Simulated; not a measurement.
A set of 12 reactions (group exchange), with CCSD(T)/CBS values in kJ/mol:

```
                                                                                       reaction     ΔE
                                        `CSC(F)[SeH]` + `O/C=C\Cl` → `O/C=C(/Cl)[SeH]` + `CSCF`   11.5
                                                          `C=C(Br)CO` + CH₄ → `C=C(Br)CC` + H₂O  -46.1
                         `C#[C][GeH]([C]#C)[C]#C` + `C=CSC` → `C#[C][GeH2][C]#C` + `C#CC(=C)SC`   22.4
                                              `OCC1C[SiH2]1` + SiH₄ → `[SiH3]CC1C[SiH2]1` + H₂O  -73.0
                              `N[SiH2]/C=C/[SiH3]` + `F[SiH3]` → `N[SiH2][SiH2]F` + `C=C[SiH3]`   18.8
                                   `[CH3][Ga]([Cl])[SeH]` + CH₄ → `[CH3][Ga]([CH3])[SeH]` + HCl  138.8
    `CC(C)CC(=O)CC(C)C` + `C[CH](C)[AlH][NH2]` → `C[CH](C)[Al]([NH2])[CH](C)C` + `CC(=O)CC(C)C`   -9.1
                                                    `SC[SiH2]I` + `BCBr` → `B[SiH2]CS` + `BrCI`  198.8
                                      `C#C[Si](C)(F)F` + `CCCC#N` → `C[Si](F)(F)C#N` + `C#CCCC`   19.4
`[Cl][Ge]([Cl])([Cl])[c]1ccccc1` + `CC#C[SiH3]` → `[SiH3][Ge]([Cl])([Cl])[Cl]` + `CC#Cc1ccccc1`   26.8
       `[F][GeH2][S][GeH3]` + `[AlH2][CH2][SiH3]` → `[AlH2][CH2][SiH2][GeH3]` + `[F][GeH2][SH]`   25.3
                                      `C=C[SiH2]N[SiH3]` + `C=NC` → `C=N[SiH2]N[SiH3]` + `C=CC`  -67.4
```

Program: an electronic-structure code. Geometries: PBE0-D4/def2-TZVP. ΔE: electronic, gas phase. CCSD(T)/CBS adds triple-zeta CCSD(T) − MP2 to the extrapolated MP2 energy (def2 sets, frozen cores). This one scheme is used for every species. Double bonds are as drawn, so ΔE can hold a change between cis and trans. Functionals use def2-TZVPP. B3LYP here is the variant with VWN-RPA as its local correlation; programs differ in this. def2 core potentials past Kr. For Br, Ga, Ge, I, Se outer-core shells are correlated without core-valence functions, which leaves a few kJ/mol of doubt a bond. Scalar relativity is left out up to krypton. Each species was taken in one conformer, which may not be the lowest. Close contacts that the SMILES don't draw, and that count in the energies: Br···B 2.32 Å in `BCBr`.

Problem. Give the mean, mean absolute and largest difference (level minus CCSD(T)/CBS, kJ/mol) for: LDA (SPW92), PBE-D4, ωB97X-V, BLYP, r2SCAN, PBE0, B3LYP, r2SCAN0, BHLYP, CCSD(T)/def2-SVP, HF/def2-TZVPP, CCSD/def2-TZVPP, CCSD(T)/def2-TZVPP, MP2/CBS(def2). (Best estimate.)

Solution. The calculation gave: 
| level | mean | mean absolute | largest |
| --- | --- | --- | --- |
| LDA (SPW92) | -4.5 | 12.2 | -30.9 |
| PBE-D4 | -4.5 | 8.7 | -24.9 |
| ωB97X-V | 1.0 | 4.3 | 12.2 |
| BLYP | -1.9 | 10.8 | -25.1 |
| r2SCAN | -0.4 | 6.6 | -15.3 |
| PBE0 | -2.5 | 7.2 | -23.0 |
| B3LYP | -0.6 | 8.6 | -20.3 |
| r2SCAN0 | 0.3 | 5.9 | -13.5 |
| BHLYP | 2.3 | 7.2 | 17.1 |
| CCSD(T)/def2-SVP | 4.5 | 9.1 | 25.0 |
| HF/def2-TZVPP | 7.2 | 11.6 | 30.8 |
| CCSD/def2-TZVPP | 1.5 | 3.2 | 7.7 |
| CCSD(T)/def2-TZVPP | 1.4 | 2.7 | 6.1 |
| MP2/CBS(def2) | 0.8 | 5.1 | 13.5 |

The largest T1 diagnostic in the set is 0.013, for `C#[C][GeH]([C]#C)[C]#C` (customary mark 0.02).

CCSD(T)/CBS is a level of theory with its own doubt, and the functionals carry their triple-zeta basis error, so these figures describe this set and don't rank the functionals.

Wall-clock times of runs on species here (2 to 28 atoms): PBE-D4/def2-TZVPP single point (46 runs), 0.25 to 14 s each on 2 to 4 threads, plus one NVIDIA H100 GPU for 6 of the runs; PBE0-D4/def2-TZVPP single point (46 runs), 0.2 to 12 s each on 2 to 4 threads, plus one NVIDIA H100 GPU for 6 of the runs; CCSD(T)/def2-SVP single point (46 runs), 0.1 to 20 s each on 2 to 4 threads, plus one NVIDIA H100 GPU for 5 of the runs; PBE0-D4/def2-TZVP relaxation (46 runs), 0.65 s to 2.7 min each on 2 to 4 threads, plus one NVIDIA H100 GPU for 6 of the runs; CCSD(T)/def2-TZVPP single point (46 runs), 0.25 s to 22 min each on 2 to 4 threads, plus one NVIDIA H100 GPU for 6 of the runs; PBE0-D4/def2-TZVP vibrational analysis (42 runs), 0.8 s to 6 min each on 2 to 4 threads, plus one NVIDIA H100 GPU for 2 of the runs. They ran on various AMD EPYC, Arm Neoverse and Intel Xeon processors (where recorded). Some hosts and some GPUs were shared, so the times are rough. The program was a development build.
